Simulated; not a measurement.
Results of a calculation; reference values are marked as such.
Correlation energies from several functionals, in hartree. Species: Rb [Kr] 5s1; Ba2+ [Xe]; Ag+ [Kr] 4d10; Mg [Ne] 3s2; Rf2+ [Rn] 5f14 7s2. Level of theory: non-relativistic Kohn-Sham, PBE, spin-polarised, spherical densities, point nucleus (a radial shooting solver on a logarithmic mesh with Libxc functionals). Every spin shell is full or empty, so the densities are truly spherical. Functionals are evaluated on that one density, not self-consistently.

functional,Rb,Ba2+,Ag+,Mg,Rf2+
PW92,-3.3448,-5.2977,-4.4112,-0.88764,-11.119
VWN5,-3.3598,-5.3202,-4.4307,-0.89176,-11.163
Wigner,-1.9277,-2.9011,-2.4688,-0.60477,-5.5505
Chachiyo,-3.2971,-5.2307,-4.3520,-0.87049,-11.010
PBEsol,-2.0551,-3.3623,-2.7794,-0.48341,-7.4487
LYP,-1.7827,-2.7935,-2.3445,-0.46060,-5.7077
OP (B88),-1.7203,-2.7200,-2.2817,-0.44382,-5.6234
revTPSS,-1.8280,-3.0123,-2.4879,-0.42696,-6.7379
Tao-Mo,-1.7194,-2.8800,-2.3718,-0.36884,-6.5757

Timing: 5 timed runs behind this took 0.12 to 0.34 s of wall time each (median 0.19 s), on one thread (processor not recorded).
